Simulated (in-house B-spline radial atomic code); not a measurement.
## Binding energies in Ac II (Ac+)

NIST's tabulated ground configuration is [Rn] 7s2; each binding energy is the energy of the ion with one electron taken from that subshell, relaxed, less that of the parent. Computed with a B-spline radial code for spherical atoms: Dirac-Hartree-Fock, average of configuration, Fermi nucleus of rms radius 5.66974 fm. Energies include first-order Breit, QED and recoil terms.

| subshell | X-ray name | binding energy (eV) | -ε (eV) | relaxation (eV) |
| --- | --- | --- | --- | --- |
| 1s | K | 106767 | 107523.5 | 101.4 |
| 2s | L1 | 19867.6 | 20017.0 | 60.5 |
| 2p1/2 | L2 | 19097.4 | 19251.9 | 66.1 |
| 2p3/2 | L3 | 15885.6 | 15998.0 | 60.6 |
| 3s | M1 | 5024.7 | 5077.2 | 33.8 |
| 3p1/2 | M2 | 4678.1 | 4731.2 | 35.3 |
| 3p3/2 | M3 | 3937.9 | 3980.1 | 32.3 |
| 3d5/2 | M5 | 3236.5 | 3276.0 | 34.9 |
| 4s | N1 | 1291.4 | 1310.9 | 15.1 |
| 4p1/2 | N2 | 1136.5 | 1155.7 | 15.2 |
| 4p3/2 | N3 | 945.3 | 960.8 | 13.6 |
| 4d3/2 | N4 | 696.1 | 710.8 | 13.8 |
| 4d5/2 | N5 | 660.7 | 674.4 | 13.3 |
| 4f5/2 | N6 | 331.9 | 345.5 | 14.0 |
| 4f7/2 | N7 | 323.3 | 336.5 | 13.7 |
| 5s | O1 | 294 | 300.5 | 5.6 |
| 5p1/2 | O2 | 233.5 | 239.6 | 5.4 |
| 5p3/2 | O3 | 191 | 196.0 | 4.7 |
| 5d3/2 | O4 | 99.57 | 103.69 | 4.15 |
| 5d5/2 | O5 | 93.36 | 97.21 | 3.96 |
| 6s | P1 | 55.86 | 57.43 | 1.44 |
| 6p1/2 | P2 | 36.69 | 38.12 | 1.36 |
| 6p3/2 | P3 | 29.48 | 30.56 | 1.08 |
| 7s | - | 10.54 | 10.70 | 0.14 |

Relaxation = -ε minus the binding energy without Breit, QED and recoil terms.

Emission lines follow as differences of binding energies, with λ = 12398.42 eV·Å / E:

| line | holes | energy (eV) | wavelength (Å) |
| --- | --- | --- | --- |
| K-L3 | 1s → 2p3/2 | 90881.3 | 0.13642 |
| K-L2 | 1s → 2p1/2 | 87669.5 | 0.14142 |
| K-M3 | 1s → 3p3/2 | 102829.0 | 0.12057 |
| L3-M5 | 2p3/2 → 3d5/2 | 12649.1 | 0.98018 |
| L1-M3 | 2s → 3p3/2 | 15929.7 | 0.77832 |
| L3-M1 | 2p3/2 → 3s | 10860.9 | 1.1416 |
| L2-N4 | 2p1/2 → 4d3/2 | 18401.3 | 0.67378 |
| M5-N7 | 3d5/2 → 4f7/2 | 2913.2 | 4.2559 |

**Question.** What screening constant σ does Moseley's law, E = (3/4)·13.6057 eV·(Z - σ)², need for K-L3?

**Answer.** σ = -5.37.

Moseley's non-relativistic formula needs a falling, then negative, screening constant for heavy elements, because relativity binds the 1s electron more strongly than the formula allows.

**Question.** What does it cost to remove both a 4s and a 5p1/2 electron?

**Answer.** 1549.7 eV, which is 24.75 eV more than the two single binding energies together.

**Question.** What does it cost to remove both a 3s and a 3p3/2 electron?

**Answer.** 9035.1 eV, which is 72.45 eV more than the two single binding energies together.

Cost: 39 timed runs behind this took 2.1 to 2.9 s of wall time each (median 2.4 s), on one thread (processor not recorded).
